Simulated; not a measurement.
The xenon ion Xe3+, configuration [Kr] 4d10 5s1 5p(1/2: 2, 3/2: 2) (not the ground configuration).

All-electron calculation, Dirac Kohn-Sham, PBE, spin-unpolarised, spherical densities, finite nucleus; Fermi nuclear charge, rms radius 4.7859 fm. Program: a radial shooting solver on a logarithmic mesh with Libxc functionals.

Energy parts (eV):
| part | energy |
|---|---|
| total | -202646.715 |
| kinetic | 215280.254 |
| electron-nucleus | -490993.116 |
| Hartree | 78129.566 |
| exchange-correlation | -5063.419 |

Orbitals (lengths in bohr, moments of r in powers of bohr; <r^-3> diverges for s and p1/2):
orbital  occ.  eigenvalue (eV)      <r^4>  <r^-3>      <r^2>      <r>
1s1/2       2        -34379.79  2.435e-06       -  0.0009638  0.02666
2s1/2       2        -5378.471  0.0004112       -    0.01543   0.1142
2p1/2       2        -5055.393  0.0002617       -    0.01139  0.09620
2p3/2       4        -4730.755  0.0003164    5569    0.01267   0.1020
3s1/2       2        -1128.094    0.01748       -     0.1072   0.3061
3p1/2       2        -993.7809    0.01658       -     0.1019   0.2962
3p3/2       4        -932.1136    0.01919    1082     0.1099   0.3078
3d3/2       4        -695.7588    0.01542   174.1    0.09194   0.2787
3d5/2       6        -682.7260    0.01614   160.5    0.09423   0.2824
4s1/2       2        -232.0442     0.4921       -     0.5793   0.7162
4p1/2       2        -184.4599     0.6040       -     0.6320   0.7450
4p3/2       4        -172.1371     0.6984   216.7     0.6794   0.7725
4d3/2       4         -95.0686      1.272   27.33     0.8724   0.8653
4d5/2       6         -93.0649      1.335   24.97     0.8935   0.8758
5s1/2       1         -50.8031      16.73       -      3.396    1.741
5p1/2       2         -38.6316      27.23       -      4.290    1.953
5p3/2       2         -36.9052      31.12   30.42      4.592    2.022

The highest occupied level is 5p3/2 at -36.905 eV. The electron density at the nucleus is 2.715e+05 e/bohr^3. Summed over all electrons, <r^2> = 37.05 bohr^2, which gives a Langevin (diamagnetic) susceptibility term of -29.3 x 10^-6 cm^3/mol.

Timing: the run behind this took 0.21 s on one thread (processor not recorded).
